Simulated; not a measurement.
Values are calculated unless marked as measured or tabulated.
Effect of the nuclear size on neutral oganesson, [Rn] 5f14 6d10 7s2 7p6. Level of theory: Dirac Kohn-Sham, relativistic LDA (MacDonald-Vosko exchange, VWN5 correlation), spin-unpolarised, spherical densities, finite nucleus; Fermi nuclear charge, rms radius 6.14 fm (a radial shooting solver on a logarithmic mesh with Libxc functionals). The rms radius is varied about that value; shifts are against it.

rms radius (fm) = 5.3254: total energy shift (eV) -1220; density at nucleus (e/bohr^3) 6.92e+07; 1s1/2 shift (meV) -417000; 2s1/2 shift (meV) -95800; 6s1/2 shift (meV) -560; 6p1/2 shift (meV) -105; 7s1/2 shift (meV) -97.4; 7p1/2 shift (meV) -12.5; 7p3/2 shift (meV) 3.75
rms radius (fm) = 5.9205: total energy shift (eV) -323; density at nucleus (e/bohr^3) 6.178e+07; 1s1/2 shift (meV) -110000; 2s1/2 shift (meV) -25300; 6s1/2 shift (meV) -148; 6p1/2 shift (meV) -27.9; 7s1/2 shift (meV) -25.7; 7p1/2 shift (meV) -3.32; 7p3/2 shift (meV) 0.994
rms radius (fm) = 6.1352: total energy shift (eV) 0; density at nucleus (e/bohr^3) 5.947e+07; 1s1/2 shift (meV) 0.000; 2s1/2 shift (meV) 0.000; 6s1/2 shift (meV) 0.000; 6p1/2 shift (meV) 0.000; 7s1/2 shift (meV) 0.000; 7p1/2 shift (meV) 0.000; 7p3/2 shift (meV) 0.000
rms radius (fm) = 6.4849: total energy shift (eV) 525; density at nucleus (e/bohr^3) 5.604e+07; 1s1/2 shift (meV) 179000; 2s1/2 shift (meV) 41000; 6s1/2 shift (meV) 240; 6p1/2 shift (meV) 45.4; 7s1/2 shift (meV) 41.7; 7p1/2 shift (meV) 5.40; 7p3/2 shift (meV) -1.62
rms radius (fm) = 6.9144: total energy shift (eV) 1170; density at nucleus (e/bohr^3) 5.232e+07; 1s1/2 shift (meV) 398000; 2s1/2 shift (meV) 91100; 6s1/2 shift (meV) 532; 6p1/2 shift (meV) 101; 7s1/2 shift (meV) 92.5; 7p1/2 shift (meV) 12.0; 7p3/2 shift (meV) -3.60

Slopes of the eigenvalues against <r^2> in GHz/fm^2, as finite differences over the two radii next to the reference (eigenvalue slopes, not the field-shift constants of lines): 1s1/2 9990000, 2s1/2 2290000, 6s1/2 13400, 6p1/2 2530, 7s1/2 2330, 7p1/2 301, 7p3/2 -90.2.

Run times: 5 timed runs behind this took 0.17 to 0.2 s of wall time each (median 0.18 s), on one thread (processor not recorded).
